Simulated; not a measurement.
Values are calculated unless marked as measured or tabulated.
Species: Be3+. Configuration: 2p1 (not the ground configuration). Level of theory: non-relativistic Kohn-Sham, PBE, spin-polarised, spherical densities, point nucleus; open shells are filled with parallel spins first (a radial shooting solver on a logarithmic mesh with Libxc functionals).

Unscreened Slater integrals over Kohn-Sham orbitals (eV). They are taken over the spin-up orbitals. Empty in this configuration: 1s.

integral,value
"F0(2p,2p)",19.745
"F2(2p,2p)",9.5665
"F0(2p,1s)",26.336
"G1(2p,1s)",5.7253
"F0(1s,1s)",66.579

Derived for the open shells (J is the average intra-shell exchange parameter used in DFT+U). 2p: J = F2/5 = 1.913 eV.

Time and hardware: the run behind this took 0.03 s of wall time on one thread of Arm Neoverse V2. The host was shared with other jobs, which can slow a run.
